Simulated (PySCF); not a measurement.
Job file and geometry (Å, from GFN2-xTB) of an NMR shielding run on `CCOC[C@H]1OC[SiH2]O1`, C5H12O3Si, GIAO PBE0/pcSseg-1 NMR shielding, non-relativistic, gas phase (PySCF); density fitting, a coarse starting grid and PySCF grid level 2 are the driver's defaults:

```
$ OMP_NUM_THREADS=1 python probes_run.py task.json out

{"job": {"kind": "nmr", "xc": "PBE0", "basis": "pcSseg-1"}, "charge": 0, "multiplicity": 1}
C     -1.972853     0.545653     1.745037
C     -1.988370     0.097926     0.292838
O     -0.660984     0.063615    -0.185575
C     -0.549755    -0.341065    -1.520036
C      0.940744    -0.575155    -1.822482
O      1.678581     0.601667    -1.791474
C      2.059743     0.944643    -0.456617
Si     2.042125    -0.757918     0.416259
O      1.445815    -1.501099    -0.918539
H     -1.406278    -0.159830     2.345987
H     -1.505271     1.522970     1.825661
H     -2.989581     0.603397     2.123727
H     -2.582248     0.797400    -0.316400
H     -2.442864    -0.901377     0.201539
H     -1.093284    -1.282518    -1.690097
H     -0.939234     0.427023    -2.203949
H      1.036725    -0.981405    -2.839191
H      1.349165     1.661958    -0.037967
H      3.035403     1.424402    -0.531645
H      3.366121    -1.337881     0.608835
H      1.167378    -0.835462     1.575036
```

Question: What does the program print?

Answer: 
```
coarse grid: 17752 points
cycle   1  E = -712.0168132881  dE =  1.328e+00  |g| = 9.444e-01  |ddm| = 3.994e+00
cycle   2  E = -711.8290548065  dE =  1.878e-01  |g| = 1.393e+00  |ddm| = 1.929e+00
cycle   3  E = -712.1773729088  dE = -3.483e-01  |g| = 9.605e-02  |ddm| = 1.270e+00
cycle   4  E = -712.1787771132  dE = -1.404e-03  |g| = 4.333e-02  |ddm| = 9.220e-02
cycle   5  E = -712.1791707767  dE = -3.937e-04  |g| = 1.093e-02  |ddm| = 3.704e-02
cycle   6  E = -712.1791886479  dE = -1.787e-05  |g| = 4.556e-03  |ddm| = 1.042e-02
cycle   7  E = -712.1791923945  dE = -3.747e-06  |g| = 5.332e-04  |ddm| = 3.374e-03
final grid: 166056 points
cycle   8  E = -712.2648770041  dE = -3.468e-05  |g| = 1.588e-02  |ddm| = 2.930e-02
cycle   9  E = -712.2648317819  dE =  4.522e-05  |g| = 2.267e-02  |ddm| = 2.306e-02
cycle  10  E = -712.2649226278  dE = -9.085e-05  |g| = 1.430e-03  |ddm| = 1.414e-02
cycle  11  E = -712.2649230927  dE = -4.649e-07  |g| = 1.571e-04  |ddm| = 1.465e-03
cycle  12  E = -712.2649230975  dE = -4.822e-09  |g| = 7.270e-05  |ddm| = 2.120e-04
cycle  13  E = -712.2649230984  dE = -8.845e-10  |g| = 3.053e-05  |ddm| = 7.857e-05
converged SCF energy = -712.2649230984

GIAO shielding tensors (ppm)
atom      isotropic    diamagn.    paramagn.     s11        s22        s33       span
  0 C      168.299     247.467     -79.168    152.042    167.788    185.068     33.026
  1 C      114.820     243.210    -128.391     80.403     96.681    167.375     86.972
  2 O      292.751     403.299    -110.548    254.572    301.825    321.855     67.283
  3 C      104.770     245.642    -140.872     80.627     94.552    139.132     58.505
  4 C       82.118     249.497    -167.379     49.999     90.601    105.754     55.755
  5 O      263.271     397.131    -133.860    178.233    260.893    350.686    172.454
  6 C      129.435     251.013    -121.578     98.611    104.332    185.361     86.750
  7 Si     363.364     880.225    -516.861    328.778    343.656    417.659     88.881
  8 O      264.897     398.103    -133.206    175.752    275.659    343.282    167.530
  9 H       30.190      30.774      -0.583     26.111     29.504     34.956      8.845
 10 H       30.317      30.570      -0.254     26.551     29.161     35.237      8.686
 11 H       30.682      27.197       3.485     26.541     27.495     38.010     11.470
 12 H       28.095      29.770      -1.675     23.670     27.224     33.391      9.721
 13 H       28.281      30.230      -1.950     24.332     27.289     33.222      8.889
 14 H       28.281      31.436      -3.154     24.497     27.486     32.861      8.364
 15 H       27.984      31.067      -3.083     24.634     26.677     32.641      8.007
 16 H       26.177      29.500      -3.323     22.547     24.472     31.510      8.962
 17 H       27.725      32.761      -5.036     23.628     26.706     32.842      9.214
 18 H       27.930      29.339      -1.409     23.559     25.786     34.444     10.886
 19 H       26.854      29.108      -2.254     22.807     24.049     33.707     10.900
 20 H       26.772      31.536      -4.764     21.631     27.020     31.664     10.034
```

Question: Turn these shieldings into chemical shifts. δ = σ(ref) − σ, references computed at the same level: 13C (186.93 ppm), 29Si (349.16 ppm), 1H (31.72 ppm) vs TMS; 17O (336.08 ppm) against H2O.

Answer: Averaging equivalent atoms: C 4: 104.8; C 3: 82.2; C 1: 72.1; C 6: 57.5; C 0: 18.6; O 5: 72.8; O 8: 71.2; O 2: 43.3; Si 7: -14.2; H 16: 5.54; H 20: 4.95; H 19: 4.86; H 17: 3.99; H 18: 3.79; H 15: 3.73; H 12: 3.62; H 13: 3.44; H 14: 3.44; H 9/10/11: 1.32 ppm. Experimental scales use liquid or dissolved standards, which lie at an offset from isolated H2O (liquid H2O: subtract about 36 ppm).

Size and cost of the density-fitted run: 220 basis functions, 39 s wall time on 1 thread of an Arm Neoverse V1, shared host; peak memory 0.99 GiB.
